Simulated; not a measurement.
Values are calculated unless marked as measured or tabulated.
Exchange energies: the exact (Fock) value of the Kohn-Sham orbitals and density-functional approximations, in hartree. Species: Rf2+ [Rn] 5f14 7s2; Kr [Kr]; Bi30+ [Kr] 4d10 4f7. Level of theory: non-relativistic Kohn-Sham, exchange-only LDA, spin-polarised, spherical densities, point nucleus (a radial shooting solver on a logarithmic mesh with Libxc functionals). Every spin shell is full or empty, so the densities are truly spherical. Functionals are evaluated on that one density, not self-consistently.

| functional | Rf2+ | Kr | Bi30+ |
|---|---|---|---|
| exact | -527.251 | -93.6237 | -328.615 |
| LDA | -509.63 | -88.479 | -314.68 |
| B88 | -527.68 | -93.709 | -328.40 |
| PW91 | -527.60 | -93.670 | -328.23 |
| PW86 | -524.92 | -93.680 | -326.99 |
| OPTX | -539.01 | -94.465 | -334.31 |
| WC | -524.48 | -92.748 | -325.87 |
| SOGGA | -518.88 | -91.273 | -321.86 |
| G96 | -529.92 | -93.956 | -329.73 |
| EV93 | -524.40 | -93.614 | -327.11 |
| APBE | -528.43 | -94.047 | -329.00 |
| revTPSS | -522.73 | -92.890 | -325.28 |
| SCAN | -527.27 | -93.881 | -328.47 |
| r2SCAN | -526.07 | -93.627 | -327.73 |
| Tao-Mo | -523.04 | -93.022 | -325.50 |
| MVS | -527.44 | -93.685 | -328.54 |

Run times: 3 timed runs behind this needed 0.14 to 0.27 s of wall time each, on one thread (processor not recorded).
